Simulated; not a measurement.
Molecular dynamics of ClH5Sn

Input file:

```yaml
crystal:
  periodic: [false, false, false]
  atoms:
    - { symbol: Sn, position_ang: [-0.243045, 0.0, -0.226684] }
    - { symbol: Cl, position_ang: [0.010319, 0.0, 2.732302] }
    - { symbol: H, position_ang: [1.443782, 0.0, 0.000486] }
    - { symbol: H, position_ang: [-0.79828, 1.449684, -0.94482] }
    - { symbol: H, position_ang: [-0.79828, -1.449684, -0.94482] }
    - { symbol: H, position_ang: [-1.836595, 0.0, 0.958641] }
    - { symbol: H, position_ang: [-1.333697, 0.0, 1.742695] }
basis:
  gaussian: { orbitals: def2-mTZVP }
hamiltonian:
  xc: b3lyp
  dispersion: d4
md:
  timestep: 0.5
  n_steps: 200
  ensemble: nve
  temperature: 300.0
  initial_velocities: maxwell_boltzmann
  seed: 11389
```

Run as:

```bash
$ dft run input.yaml --threads 1 --pin off --max-ram 2048MiB --backend cpu --events-out ev --progress --plain --runs-dir out
```

It starts at the highest image of a converged band. Of that band: Neighbouring images differ by up to 1.3 eV, so the band resolves the path poorly. A vibrational analysis at the climbing image gives 2 clearly imaginary modes (1073i, 139i cm⁻¹): a point of higher order, so a lower path passes nearby.

Output, in part (step lines, the closing report, with atoms numbered from 0):

```
md step     0: t =     0.00 fs  T =   300.0 K  F+E_penalty+E_count = -18436.30830252 eV  E_kin = 0.193890 eV  conserved = -18436.11441252 eV  (26 SCF iters)
[... lines left out ...]
Total energy: -18437.79553336 eV, -677.5764882645 hartree
Atom 0 at    -0.169811     0.000923    -0.167613 Å, force     0.425261    -0.174583     1.850337 eV/Å
Atom 1 at     0.225748    -0.008501     2.512961 Å, force    -0.305075    -0.015794    -2.059559 eV/Å
Atom 2 at     1.400179    -0.365098    -0.819699 Å, force    -0.319450     0.240237     0.148131 eV/Å
Atom 3 at    -0.709702     1.660461    -0.381055 Å, force     0.073587    -0.781737    -0.032452 eV/Å
Atom 4 at    -1.167086    -1.423162    -0.426920 Å, force     0.125599     0.731882     0.093578 eV/Å
Atom 5 at    -9.538106    -0.232991     1.515829 Å, force     0.063601     1.732031     0.365341 eV/Å
Atom 6 at    -9.509291     0.551098     1.681230 Å, force    -0.063523    -1.732037    -0.365376 eV/Å
Dipole moment:    -0.184923     0.038518    -0.952698 e Å
```

The steps, from the saved trajectory:

```
time (fs)  T (K)  potential energy less start (eV)  conserved less start (meV/atom)
        0    300                             0.000                             0.00
        3    206                             0.061                             0.06
        6    189                             0.072                             0.07
        9    255                             0.029                            -0.02
       12    370                            -0.045                             0.01
       15    670                            -0.238                             0.10
       18   1182                            -0.571                            -0.17
       21   1595                            -0.838                            -0.16
       24   1953                            -1.068                             0.07
       27   2231                            -1.247                             0.11
       30   2458                            -1.395                            -0.03
       33   2706                            -1.556                            -0.16
       36   2805                            -1.620                            -0.07
       39   2824                            -1.630                             0.14
       42   2953                            -1.715                            -0.02
       45   2970                            -1.726                            -0.11
       48   2925                            -1.697                            -0.09
       51   2846                            -1.646                             0.00
       54   2645                            -1.515                             0.13
       57   2528                            -1.441                            -0.08
       60   2410                            -1.365                            -0.18
       63   2179                            -1.215                            -0.03
       66   2088                            -1.155                             0.12
       69   2209                            -1.233                             0.10
       72   2389                            -1.351                            -0.14
       75   2547                            -1.454                            -0.20
       78   2619                            -1.499                            -0.03
       81   2622                            -1.499                             0.17
       84   2754                            -1.585                             0.11
       87   2976                            -1.731                            -0.20
       90   3046                            -1.776                            -0.20
       93   3026                            -1.762                             0.00
       96   2881                            -1.667                             0.17
       99   2676                            -1.535                             0.10
```

All steps were run. The conserved energy stayed within 0.24 meV per atom of its start (net change 0.14 meV per atom), so the integration is sound. The kinetic energy rose, since the run started high on the potential surface and went downhill. It ends in pieces (ClH3Sn + H2), so much of that is their flight and rotation, not heat. A run of 0.1 ps of so small a system gives no equilibrium averages. The orbitals stay closed-shell, which can raise the energy where a bond breaks towards radicals; this wasn't checked here.

Between its relaxed ends the band would form Sn1–H6, Cl2–H7 and break Sn1–Cl2, H6–H7. These pairs go: Sn1–H6 1.99 → 9.52 Å, Cl2–H7 1.67 → 9.79 Å, Sn1–Cl2 2.97 → 2.71 Å, H6–H7 0.93 → 0.80 Å. In the last frame they stand as before the step (other bonds may differ from the relaxed reactants and products). It ends as ClH3Sn + H2. Pairs count as bonded within 1.25 times the sum of covalent radii (0.12 Å more for H–H).

Last frame:

```xyz
7
Properties=species:S:1:pos:R:3
Sn -0.170 0.001 -0.168
Cl 0.226 -0.009 2.513
H 1.400 -0.365 -0.820
H -0.710 1.661 -0.381
H -1.167 -1.423 -0.427
H -9.538 -0.233 1.516
H -9.509 0.551 1.681
```

The run took 9.6 min on 1 thread of Arm Neoverse V1 (shared host), peak memory 0.14 GiB.
